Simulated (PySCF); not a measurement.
**Finite-field polarisability of Ar+ (argon, charge +1)**

[Ne] 3s2 3p5, 2P determinant. Calculation: PySCF 2.14, in x2c-QZVPPall with one added diffuse shell each of s, p, d, f type (10s7p5d3f1g, 86 functions); the spin-free X2C one-electron Hamiltonian (Gaussian nucleus). Frozen: [Ne]. Energy changes in a uniform field (μhartree):

| axis | F (au) | HF | MP2 | CCSD | CCSD(T) |
| --- | --- | --- | --- | --- | --- |
| x | 0.0055 | -100.792 | -101.208 | -100.797 | -100.970 |
| x | 0.011 | -403.216 | -404.886 | -403.240 | -403.936 |
| y | 0.0054 | -99.842 | -100.723 | -100.286 | -100.531 |
| y | 0.0108 | -399.449 | -402.984 | -401.231 | -402.215 |

By symmetry the remaining axis equals y.

Task: Derive α along x at CCSD(T) from the two fields.

Result: With ΔE = −αF²/2 − γF⁴/24, α = −(16 ΔE(F) − ΔE(2F))/(6F²) = 6.675 bohr³.

Task: And the mean polarisability at each level?

Result: The components xx, yy, zz at CCSD(T) are 6.675, 6.895, 6.895, the third axis being equal by symmetry to one of the two computed. Means: HF 6.786, MP2 6.836, CCSD 6.807, CCSD(T) 6.822 bohr³.
